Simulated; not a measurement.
CH$_{7}$FSSi$_{2}$, SMILES `C[Si](F)([SiH3])S` from Hartree–Fock to CCSD(T)

| atom | x (Å) | y (Å) | z (Å) |
| --- | --- | --- | --- |
| C1 | 1.711 | -0.772 | 0.219 |
| Si2 | 0.214 | 0.280 | 0.526 |
| F3 | 0.709 | 1.756 | 0.931 |
| Si4 | -1.243 | 0.508 | -1.292 |
| S5 | -0.828 | -0.618 | 2.156 |
| H6 | 2.338 | -0.322 | -0.555 |
| H7 | 2.308 | -0.865 | 1.130 |
| H8 | 1.420 | -1.772 | -0.109 |
| H9 | -1.605 | -0.843 | -1.799 |
| H10 | -2.483 | 1.201 | -0.847 |
| H11 | -0.624 | 1.288 | -2.398 |
| H12 | -1.917 | 0.159 | 2.039 |

Total charge 0; spin multiplicity 1. All single points use the PBE0-D4/def2-TZVP geometry. It is one conformer, not always the lowest. Frozen core, restricted reference. CBS rows extrapolate triple and quadruple zeta; past MP2 they add the triple-zeta difference.

| basis | HF (Eh) | MP2 corr. | CCSD corr. | (T) | CCSD(T) total |
| --- | --- | --- | --- | --- | --- |
| def2-TZVPP | -1116.98575 | ? | -0.91454 | ? | ? |
| def2-QZVPP | -1117.02177 | ? | – | – | – |
| CBS(def2) | -1117.02673 | ? | -1.03775 | as TZ | ? |

(1) Fill in the withheld values. (Best estimate.)

Answers

(1) Computed: def2-TZVPP MP2 corr.: -0.85217; def2-TZVPP (T): -0.03404; def2-TZVPP CCSD(T) total: -1117.93433; def2-QZVPP MP2 corr.: -0.92295; CBS(def2) MP2 corr.: -0.97538; CBS(def2) CCSD(T) total: -1118.09852.

Wall times of runs on this molecule (12 atoms): PBE0-D4/def2-TZVPP single point, 3.8 s; MP2/def2-QZVPP single point, 25 s; PBE0-D4/def2-TZVP relaxation, 48 s; CCSD(T)/def2-TZVPP single point, 3.6 min. They ran on 4 threads of Arm Neoverse V2. The hosts were shared, so the times are rough. The program was a development build.
